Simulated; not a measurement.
Isolated molecules relaxed with PBE0-D4/def2-TZVP; ΔE leaves out vibrations. CCSD(T)/CBS is the MP2 limit (def2-TZVPP, def2-QZVPP) plus CCSD(T) − MP2 in def2-TZVPP, frozen cores. This one scheme is used for every species. Functionals use def2-TZVPP. For Se outer-core shells are correlated without core-valence functions, which leaves a few kJ/mol of doubt a bond. Scalar relativity is left out up to krypton. Each species was taken in one conformer, which may not be the lowest.

Reaction (cleavage of the Si–Si bond): `C[SiH2][SiH](C)F` + H₂Se → `C[SiH](F)[SeH]` + `C[SiH3]`

`C[SiH2][SiH](C)F`:

Z-matrix (Å, degrees):
```
C
Si 1 1.876
H 1 1.092 2 110.9
H 1 1.092 2 110.5 3 120.1
H 1 1.092 2 110.7 3 -120.2
Si 2 2.346 1 112.0 3 -179.5
H 2 1.493 1 110.4 3 60.5
H 2 1.492 1 110.4 3 -57.7
F 6 1.614 2 108.2 1 55.5
C 6 1.861 2 113.4 1 176.0
H 6 1.492 2 110.5 1 -60.4
H 10 1.093 6 110.8 2 -178.1
H 10 1.092 6 111.3 2 -57.3
H 10 1.094 6 110.0 2 62.4
```

H₂Se:

Cartesian coordinates in Å:
```
Se 0.513 0.156 0.426
H 0.291 0.313 -1.016
H -0.804 -0.469 0.590
```

`C[SiH](F)[SeH]`:

Z-matrix (Å, degrees):
```
C
Si 1 1.852
H 1 1.092 2 110.4
H 1 1.092 2 110.8 3 120.1
H 1 1.093 2 110.2 3 -120.1
F 2 1.602 1 107.7 3 176.8
Se 2 2.267 1 112.6 3 -60.7
H 2 1.482 1 113.7 3 58.2
H 7 1.469 2 92.9 1 -44.3
```

`C[SiH3]`:

```xyz
8

C    -0.761   -0.442   -0.447
Si    0.681    0.395    0.400
H    -1.610    0.241   -0.532
H    -1.086   -1.319    0.116
H    -0.485   -0.766   -1.453
H     1.120    1.592   -0.368
H     1.837   -0.535    0.512
H     0.304    0.835    1.771
```

```tsv
species	PBE-D4 energy (Eh)
`C[SiH2][SiH](C)F`	-760.12273
H₂Se	-2402.38459
`C[SiH](F)[SeH]`	-2831.52121
`C[SiH3]`	-331.01236
```

**Question.** Work out ΔE.

**Answer.** ΔE = (-2831.52121) + (-331.01236) − (-760.12273) − (-2402.38459) = -0.02625 Eh = -16.5 kcal/mol. CCSD(T)/CBS gives -19.5 kcal/mol.

Largest T1 diagnostic among the species: 0.011.

From PBE to PBE0 (25 % exact exchange), in def2-TZVPP and without D4, ΔE moves by −1.0 kcal/mol. At CCSD(T), def2-SVP lies +2.0 kcal/mol from the extrapolated value and def2-TZVPP +0.7 kcal/mol. Leaving LDA and LC-ωPBE aside and taking each functional with its dispersion term where it has one, the values, not all of them listed here, spread over 3.4 kcal/mol, from ωB97M-V to PBE-D4.

Wall-clock times of runs on species here (3 to 14 atoms): LC-wPBE/def2-TZVPP single point (3 runs), 0.72 to 1.8 s each on 2 to 4 threads; PBE0-D4/def2-TZVPP single point (4 runs), 0.56 to 3.8 s each on 2 to 4 threads; B97M-V/def2-TZVPP single point (4 runs), 2.3 to 8 s each on 2 to 4 threads; CCSD(T)/def2-QZVPP single point, 7.5 s on 2 threads; MP2/def2-QZVPP single point (2 runs), 14 to 24 s each on 4 threads; PBE0-D4/def2-TZVP vibrational analysis (4 runs), 4.5 s to 1.9 min each on 2 to 4 threads. They ran on various AMD EPYC and Arm Neoverse processors. The hosts were shared with other jobs. The program was a development build.
